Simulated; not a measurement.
# Nudged elastic band run: CH5BOS

input.yaml

```yaml
crystal:
  periodic: [false, false, false]
  atoms:
    - { symbol: B, position_ang: [-0.852057, -0.471883, 0.396504] }
    - { symbol: O, position_ang: [0.058892, 0.454418, 0.04597] }
    - { symbol: C, position_ang: [1.231672, 0.135666, -0.670572] }
    - { symbol: S, position_ang: [-2.329195, 0.009031, 1.316204] }
    - { symbol: H, position_ang: [-2.029459, 1.323953, 1.378341] }
    - { symbol: H, position_ang: [-0.724376, -1.640474, 0.117146] }
    - { symbol: H, position_ang: [1.272276, -0.933681, -0.92651] }
    - { symbol: H, position_ang: [2.110158, 0.393509, -0.062258] }
    - { symbol: H, position_ang: [1.262188, 0.729259, -1.594826] }
basis:
  gaussian: { orbitals: def2-SVP }
hamiltonian:
  xc: r2scanh
  dispersion: d4
neb:
  order_check: false
  images: 5
  f_tol: 0.05
  max_iterations: 60
  optimiser: fire
  climbing: true
  final_atoms:
    - { symbol: B, position_ang: [-1.13757198, -0.73984437, 0.60574852] }
    - { symbol: O, position_ang: [-0.38181215, 0.37860118, -0.2435259] }
    - { symbol: C, position_ang: [1.01942373, 0.28911045, -0.56869031] }
    - { symbol: S, position_ang: [-2.15823601, -0.08944051, 1.77165762] }
    - { symbol: H, position_ang: [-0.64156865, 1.1979464, 0.23019391] }
    - { symbol: H, position_ang: [-0.75865661, -1.80065566, 0.17859466] }
    - { symbol: H, position_ang: [1.16393329, -0.68656711, -1.04067287] }
    - { symbol: H, position_ang: [1.62767842, 0.36224308, 0.34168139] }
    - { symbol: H, position_ang: [1.26690895, 1.08840454, -1.27498801] }
  initial_path:
    images:
      - { positions_ang: [[-0.852057, -0.471883, 0.396504], [0.058892, 0.454418, 0.04597], [1.231672, 0.135666, -0.670572], [-2.329195, 0.009031, 1.316204], [-2.029459, 1.323953, 1.378341], [-0.724376, -1.640474, 0.117146], [1.272276, -0.933681, -0.92651], [2.110158, 0.393509, -0.062258], [1.262188, 0.729259, -1.594826]] }
      - { positions_ang: [[-0.95297027, -0.59797302, 0.46822298], [-0.07218685, 0.40221888, -0.10862726], [1.17379066, 0.19115927, -0.65011302], [-2.19509063, 0.08422969, 1.42589466], [-1.65394092, 1.23791121, 1.06183633], [-0.81614638, -1.74889966, 0.19800194], [1.29824581, -0.8271302, -0.9928206], [1.93827958, 0.38525015, 0.07196064], [1.28011799, 0.87303168, -1.47435668]] }
      - { positions_ang: [[-1.05388354, -0.72406304, 0.53994195], [-0.20326569, 0.35001977, -0.26322453], [1.11590932, 0.24665254, -0.62965404], [-2.06098625, 0.15942837, 1.53558532], [-1.27842285, 1.15186941, 0.74533167], [-0.90791675, -1.85732532, 0.27885789], [1.32421562, -0.7205794, -1.05913119], [1.76640117, 0.3769913, 0.20617928], [1.29804798, 1.01680436, -1.35388735]] }
      - { positions_ang: [[-1.15479682, -0.85015305, 0.61166093], [-0.33434454, 0.29782065, -0.41782179], [1.05802798, 0.30214581, -0.60919506], [-1.92688188, 0.23462706, 1.64527598], [-0.90290477, 1.06582762, 0.428827], [-0.99968713, -1.96575098, 0.35971383], [1.35018543, -0.6140286, -1.12544179], [1.59452275, 0.36873245, 0.34039792], [1.31597797, 1.16057704, -1.23341803]] }
      - { positions_ang: [[-1.1490552, -0.81338349, 0.60969012], [-0.35016707, 0.32474749, -0.35972316], [1.0451599, 0.29780069, -0.59569348], [-2.00399992, 0.12660454, 1.6874032], [-0.81579273, 1.10986721, 0.36261597], [-0.91934362, -1.91071921, 0.29934077], [1.28810138, -0.6382081, -1.09718548], [1.60557464, 0.36656933, 0.34082575], [1.29962163, 1.13651954, -1.24727469]] }
      - { positions_ang: [[-1.14331359, -0.77661393, 0.60771932], [-0.36598961, 0.35167434, -0.30162453], [1.03229181, 0.29345557, -0.58219189], [-2.08111797, 0.01858202, 1.72953041], [-0.72868069, 1.15390681, 0.29640494], [-0.83900012, -1.85568744, 0.23896772], [1.22601734, -0.66238761, -1.06892918], [1.61662653, 0.36440621, 0.34125357], [1.28326529, 1.11246204, -1.26113135]] }
      - { positions_ang: [[-1.13757198, -0.73984437, 0.60574852], [-0.38181215, 0.37860118, -0.2435259], [1.01942373, 0.28911045, -0.56869031], [-2.15823601, -0.08944051, 1.77165762], [-0.64156865, 1.1979464, 0.23019391], [-0.75865661, -1.80065566, 0.17859466], [1.16393329, -0.68656711, -1.04067287], [1.62767842, 0.36224308, 0.34168139], [1.26690895, 1.08840454, -1.27498801]] }
```

Command:

```bash
$ dft run input.yaml --threads 2 --pin off --max-ram 3072MiB --backend cpu --events-out ev --progress --plain --runs-dir out
```

Output, in part (warnings, iteration lines, the closing report on the highest movable image, with atoms numbered from 0):

```
NEB end point (image 0): max|allowed force component| = 8.989e-3 eV/Å (the criterion of neb.relax_end_points is 1.000e-2)
NEB end point (image 6): max|allowed force component| = 1.535e-2 eV/Å (the criterion of neb.relax_end_points is 1.000e-2)
NEB iter   1: max|band force component| = 3.429e0 eV/Å  barrier→ = 2.3581 eV  barrier← = 0.7175 eV  Δτ_max = 0.0710 Å  (177 SCF iters)
NEB iter   2: max|band force component| = 1.749e0 eV/Å  barrier→ = 2.1263 eV  barrier← = 0.4857 eV  Δτ_max = 0.0964 Å  (146 SCF iters)
NEB iter   3: max|band force component| = 4.365e0 eV/Å  barrier→ = 1.9411 eV  barrier← = 0.3005 eV  Δτ_max = 0.0200 Å  (144 SCF iters)
NEB iter   4: max|band force component| = 2.866e0 eV/Å  barrier→ = 1.9220 eV  barrier← = 0.2814 eV  Δτ_max = 0.0327 Å  (148 SCF iters)
NEB iter   5: max|band force component| = 9.766e-1 eV/Å  barrier→ = 1.8871 eV  barrier← = 0.2465 eV  Δτ_max = 0.0333 Å  (150 SCF iters)
NEB iter   6: max|band force component| = 1.580e0 eV/Å  barrier→ = 1.8386 eV  barrier← = 0.1980 eV  Δτ_max = 0.0020 Å  (148 SCF iters)
NEB iter   7: max|band force component| = 1.446e0 eV/Å  barrier→ = 1.8355 eV  barrier← = 0.1949 eV  Δτ_max = 0.0038 Å  (110 SCF iters)
NEB iter   8: max|band force component| = 1.189e0 eV/Å  barrier→ = 1.8292 eV  barrier← = 0.1887 eV  Δτ_max = 0.0053 Å  (115 SCF iters)
NEB iter   9: max|band force component| = 1.007e0 eV/Å  barrier→ = 1.8198 eV  barrier← = 0.1792 eV  Δτ_max = 0.0064 Å  (129 SCF iters)
NEB iter  10: max|band force component| = 9.467e-1 eV/Å  barrier→ = 1.8070 eV  barrier← = 0.1664 eV  Δτ_max = 0.0068 Å  (131 SCF iters)
NEB iter  11: max|band force component| = 9.377e-1 eV/Å  barrier→ = 1.7906 eV  barrier← = 0.1500 eV  Δτ_max = 0.0071 Å  (131 SCF iters)
NEB iter  12: max|band force component| = 9.178e-1 eV/Å  barrier→ = 1.7890 eV  barrier← = 0.1484 eV  Δτ_max = 0.0010 Å  (138 SCF iters)
NEB iter  13: max|band force component| = 9.147e-1 eV/Å  barrier→ = 1.7890 eV  barrier← = 0.1484 eV  Δτ_max = 0.0021 Å  (100 SCF iters)
NEB iter  14: max|band force component| = 9.084e-1 eV/Å  barrier→ = 1.7890 eV  barrier← = 0.1484 eV  Δτ_max = 0.0031 Å  (106 SCF iters)
NEB iter  15: max|band force component| = 8.986e-1 eV/Å  barrier→ = 1.7890 eV  barrier← = 0.1484 eV  Δτ_max = 0.0042 Å  (109 SCF iters)
NEB iter  16: max|band force component| = 8.851e-1 eV/Å  barrier→ = 1.7891 eV  barrier← = 0.1485 eV  Δτ_max = 0.0052 Å  (115 SCF iters)
NEB iter  17: max|band force component| = 8.676e-1 eV/Å  barrier→ = 1.7892 eV  barrier← = 0.1486 eV  Δτ_max = 0.0062 Å  (113 SCF iters)
NEB iter  18: max|band force component| = 8.455e-1 eV/Å  barrier→ = 1.7895 eV  barrier← = 0.1489 eV  Δτ_max = 0.0080 Å  (114 SCF iters)
NEB iter  19: max|band force component| = 8.157e-1 eV/Å  barrier→ = 1.7900 eV  barrier← = 0.1494 eV  Δτ_max = 0.0101 Å  (120 SCF iters)
NEB iter  20: max|band force component| = 7.758e-1 eV/Å  barrier→ = 1.7908 eV  barrier← = 0.1502 eV  Δτ_max = 0.0127 Å  (116 SCF iters)
NEB iter  21: max|band force component| = 7.236e-1 eV/Å  barrier→ = 1.7922 eV  barrier← = 0.1516 eV  Δτ_max = 0.0158 Å  (117 SCF iters)
NEB iter  22: max|band force component| = 6.572e-1 eV/Å  barrier→ = 1.7944 eV  barrier← = 0.1538 eV  Δτ_max = 0.0193 Å  (130 SCF iters)
NEB iter  23: max|band force component| = 5.756e-1 eV/Å  barrier→ = 1.7978 eV  barrier← = 0.1572 eV  Δτ_max = 0.0234 Å  (128 SCF iters)
NEB iter  24: max|band force component| = 4.941e-1 eV/Å  barrier→ = 1.8029 eV  barrier← = 0.1623 eV  CI = image 4  Δτ_max = 0.0278 Å  (134 SCF iters)
NEB iter  25: max|band force component| = 4.687e-1 eV/Å  barrier→ = 1.8099 eV  barrier← = 0.1693 eV  CI = image 4  Δτ_max = 0.0323 Å  (133 SCF iters)
NEB iter  26: max|band force component| = 4.433e-1 eV/Å  barrier→ = 1.8191 eV  barrier← = 0.1785 eV  CI = image 4  Δτ_max = 0.0383 Å  (133 SCF iters)
NEB iter  27: max|band force component| = 4.146e-1 eV/Å  barrier→ = 1.8305 eV  barrier← = 0.1899 eV  CI = image 4  Δτ_max = 0.0459 Å  (140 SCF iters)
NEB iter  28: max|band force component| = 3.821e-1 eV/Å  barrier→ = 1.8435 eV  barrier← = 0.2029 eV  CI = image 4  Δτ_max = 0.0538 Å  (140 SCF iters)
NEB iter  29: max|band force component| = 3.336e-1 eV/Å  barrier→ = 1.8564 eV  barrier← = 0.2158 eV  CI = image 4  Δτ_max = 0.0618 Å  (147 SCF iters)
NEB iter  30: max|band force component| = 3.221e-1 eV/Å  barrier→ = 1.8647 eV  barrier← = 0.2241 eV  CI = image 4  Δτ_max = 0.0681 Å  (144 SCF iters)
NEB iter  31: max|band force component| = 4.437e-1 eV/Å  barrier→ = 1.8605 eV  barrier← = 0.2199 eV  CI = image 4  Δτ_max = 0.0049 Å  (142 SCF iters)
NEB iter  32: max|band force component| = 3.960e-1 eV/Å  barrier→ = 1.8574 eV  barrier← = 0.2168 eV  CI = image 4  Δτ_max = 0.0092 Å  (117 SCF iters)
NEB iter  33: max|band force component| = 3.042e-1 eV/Å  barrier→ = 1.8528 eV  barrier← = 0.2122 eV  CI = image 4  Δτ_max = 0.0122 Å  (115 SCF iters)
NEB iter  34: max|band force component| = 2.383e-1 eV/Å  barrier→ = 1.8490 eV  barrier← = 0.2085 eV  CI = image 4  Δτ_max = 0.0135 Å  (121 SCF iters)
NEB iter  35: max|band force component| = 3.269e-1 eV/Å  barrier→ = 1.8475 eV  barrier← = 0.2069 eV  CI = image 4  Δτ_max = 0.0038 Å  (121 SCF iters)
NEB iter  36: max|band force component| = 2.811e-1 eV/Å  barrier→ = 1.8475 eV  barrier← = 0.2069 eV  CI = image 4  Δτ_max = 0.0070 Å  (106 SCF iters)
NEB iter  37: max|band force component| = 1.993e-1 eV/Å  barrier→ = 1.8473 eV  barrier← = 0.2068 eV  CI = image 4  Δτ_max = 0.0092 Å  (122 SCF iters)
NEB iter  38: max|band force component| = 1.505e-1 eV/Å  barrier→ = 1.8472 eV  barrier← = 0.2066 eV  CI = image 4  Δτ_max = 0.0099 Å  (120 SCF iters)
NEB iter  39: max|band force component| = 1.259e-1 eV/Å  barrier→ = 1.8468 eV  barrier← = 0.2062 eV  CI = image 4  Δτ_max = 0.0015 Å  (123 SCF iters)
NEB iter  40: max|band force component| = 1.228e-1 eV/Å  barrier→ = 1.8465 eV  barrier← = 0.2059 eV  CI = image 4  Δτ_max = 0.0030 Å  (98 SCF iters)
NEB iter  41: max|band force component| = 1.167e-1 eV/Å  barrier→ = 1.8460 eV  barrier← = 0.2054 eV  CI = image 4  Δτ_max = 0.0044 Å  (106 SCF iters)
NEB iter  42: max|band force component| = 1.079e-1 eV/Å  barrier→ = 1.8453 eV  barrier← = 0.2047 eV  CI = image 4  Δτ_max = 0.0057 Å  (111 SCF iters)
NEB iter  43: max|band force component| = 1.100e-1 eV/Å  barrier→ = 1.8444 eV  barrier← = 0.2038 eV  CI = image 4  Δτ_max = 0.0067 Å  (110 SCF iters)
NEB iter  44: max|band force component| = 1.017e-1 eV/Å  barrier→ = 1.8433 eV  barrier← = 0.2027 eV  CI = image 4  Δτ_max = 0.0075 Å  (113 SCF iters)
NEB iter  45: max|band force component| = 7.556e-2 eV/Å  barrier→ = 1.8419 eV  barrier← = 0.2013 eV  CI = image 4  Δτ_max = 0.0091 Å  (114 SCF iters)
NEB iter  46: max|band force component| = 7.912e-2 eV/Å  barrier→ = 1.8403 eV  barrier← = 0.1997 eV  CI = image 4  Δτ_max = 0.0108 Å  (123 SCF iters)
NEB iter  47: max|band force component| = 8.776e-2 eV/Å  barrier→ = 1.8386 eV  barrier← = 0.1980 eV  CI = image 4  Δτ_max = 0.0125 Å  (122 SCF iters)
NEB iter  48: max|band force component| = 9.244e-2 eV/Å  barrier→ = 1.8368 eV  barrier← = 0.1962 eV  CI = image 4  Δτ_max = 0.0143 Å  (117 SCF iters)
NEB iter  49: max|band force component| = 8.988e-2 eV/Å  barrier→ = 1.8352 eV  barrier← = 0.1946 eV  CI = image 4  Δτ_max = 0.0177 Å  (134 SCF iters)
NEB iter  50: max|band force component| = 8.482e-2 eV/Å  barrier→ = 1.8339 eV  barrier← = 0.1933 eV  CI = image 4  Δτ_max = 0.0223 Å  (134 SCF iters)
NEB iter  51: max|band force component| = 6.628e-2 eV/Å  barrier→ = 1.8329 eV  barrier← = 0.1923 eV  CI = image 4  Δτ_max = 0.0260 Å  (145 SCF iters)
NEB iter  52: max|band force component| = 2.113e-1 eV/Å  barrier→ = 1.8325 eV  barrier← = 0.1919 eV  CI = image 4  Δτ_max = 0.0115 Å  (146 SCF iters)
NEB iter  53: max|band force component| = 6.943e-1 eV/Å  barrier→ = 1.8325 eV  barrier← = 0.1919 eV  CI = image 4  Δτ_max = 0.0093 Å  (127 SCF iters)
NEB iter  54: max|band force component| = 5.025e-2 eV/Å  barrier→ = 1.8324 eV  barrier← = 0.1918 eV  CI = image 4  Δτ_max = 0.0001 Å  (122 SCF iters)
NEB iter  55: max|band force component| = 4.572e-2 eV/Å  barrier→ = 1.8324 eV  barrier← = 0.1918 eV  CI = image 4  Δτ_max = 0.0000 Å  (220 SCF iters)
Total energy: -14667.73981971 eV, -539.0294962231 hartree
Atom 0 at    -1.065008    -0.722666     0.520829 Å, force     0.000664     0.001131    -0.001192 eV/Å
Atom 1 at    -0.379526     0.299065    -0.324055 Å, force     0.007407     0.003447     0.008102 eV/Å
Atom 2 at     1.029053     0.275050    -0.586539 Å, force     0.005057    -0.003156    -0.000592 eV/Å
Atom 3 at    -1.977338     0.218162     1.643821 Å, force    -0.009079     0.009386    -0.004171 eV/Å
Atom 4 at    -0.901410     1.002565     0.445353 Å, force    -0.011533    -0.013599     0.013891 eV/Å
Atom 5 at    -0.834188    -1.874836     0.279392 Å, force    -0.004043    -0.002456    -0.004860 eV/Å
Atom 6 at     1.265264    -0.659442    -1.108626 Å, force     0.001092     0.004253     0.005271 eV/Å
Atom 7 at     1.592071     0.331652     0.355610 Å, force     0.013109     0.003534    -0.008118 eV/Å
Atom 8 at     1.271181     1.130248    -1.225786 Å, force    -0.002674    -0.002539    -0.008332 eV/Å
Dipole moment:     0.829381     0.098989    -0.554654 e Å
```

The run converged. Another band between the same ends (5 images) ends at a top of the same energy, where a vibrational analysis finds 1 clearly imaginary mode. The orbitals stay closed-shell, which can raise the energy where a bond breaks towards radicals; this wasn't checked here.

Final band (atoms are numbered from 1 in the order of the input):

```
image  path coordinate (Å)  energy (eV)  S4–H5 (Å)  O2–H5 (Å)
    0                 0.00         0.00       1.35       2.63
    1                 0.61         0.06       1.35       2.49
    2                 1.21         0.29       1.35       2.27
    3                 1.80         0.83       1.39       1.80
    4                 2.39         1.83       1.79       1.17
    5                 2.73         1.68       2.22       1.00
    6                 3.08         1.64       2.52       0.98
```

Time of the run: 11 min on 2 threads of Arm Neoverse V1, on a shared host, peak memory 0.18 GiB.
